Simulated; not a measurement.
All-electron atom: the thorium ion Th29+ in [Kr] 4d10 4f14 5s1 (the NIST ground configuration). All-electron calculation, Dirac Kohn-Sham, relativistic LDA (MacDonald-Vosko exchange, VWN5 correlation), spin-unpolarised, spherical densities, finite nucleus; Fermi nuclear charge, rms radius 5.7848 fm. Program: a radial shooting solver on a logarithmic mesh with Libxc functionals.

Unscreened Slater integrals over Kohn-Sham orbitals (hartree). Large and small components are both included. Empty in this configuration: 5p1/2.

| integral | value |
|---|---|
| F0(5s1/2,5s1/2) | 1.4063 |
| F0(5s1/2,4f7/2) | 1.6807 |
| G3(5s1/2,4f7/2) | 0.20053 |
| F0(5s1/2,4f5/2) | 1.6853 |
| G3(5s1/2,4f5/2) | 0.19636 |
| F0(5s1/2,4d5/2) | 1.6725 |
| G2(5s1/2,4d5/2) | 0.20446 |
| F0(5s1/2,5p1/2) | 1.3916 |
| G1(5s1/2,5p1/2) | 0.96036 |
| F0(4f7/2,4f7/2) | 2.5397 |
| F2(4f7/2,4f7/2) | 1.3212 |
| F4(4f7/2,4f7/2) | 0.85586 |
| F6(4f7/2,4f7/2) | 0.62407 |
| F0(4f7/2,4f5/2) | 2.5563 |
| F2(4f7/2,4f5/2) | 1.3278 |
| F4(4f7/2,4f5/2) | 0.85970 |
| G2(4f7/2,4f5/2) | 1.3162 |
| G4(4f7/2,4f5/2) | 0.85251 |
| G6(4f7/2,4f5/2) | 0.62160 |
| F0(4f7/2,4d5/2) | 2.4719 |
| F2(4f7/2,4d5/2) | 1.2319 |
| F4(4f7/2,4d5/2) | 0.79913 |
| G1(4f7/2,4d5/2) | 1.3315 |
| G3(4f7/2,4d5/2) | 0.89241 |
| G5(4f7/2,4d5/2) | 0.64770 |
| F0(4f7/2,5p1/2) | 1.6556 |
| G4(4f7/2,5p1/2) | 0.18194 |
| F0(4f5/2,4f5/2) | 2.5734 |
| F2(4f5/2,4f5/2) | 1.3350 |
| F4(4f5/2,4f5/2) | 0.86397 |
| F0(4f5/2,4d5/2) | 2.4867 |
| F2(4f5/2,4d5/2) | 1.2335 |
| F4(4f5/2,4d5/2) | 0.79835 |
| G1(4f5/2,4d5/2) | 1.3207 |
| G3(4f5/2,4d5/2) | 0.88575 |
| G5(4f5/2,4d5/2) | 0.64299 |
| F0(4f5/2,5p1/2) | 1.6600 |
| G2(4f5/2,5p1/2) | 0.19546 |
| F0(4d5/2,4d5/2) | 2.4436 |
| F2(4d5/2,4d5/2) | 1.2460 |
| F4(4d5/2,4d5/2) | 0.84212 |
| F0(4d5/2,5p1/2) | 1.6478 |
| G3(4d5/2,5p1/2) | 0.18645 |
| F0(5p1/2,5p1/2) | 1.3777 |

The calculation behind this took 0.14 s of wall time on one thread (processor not recorded).
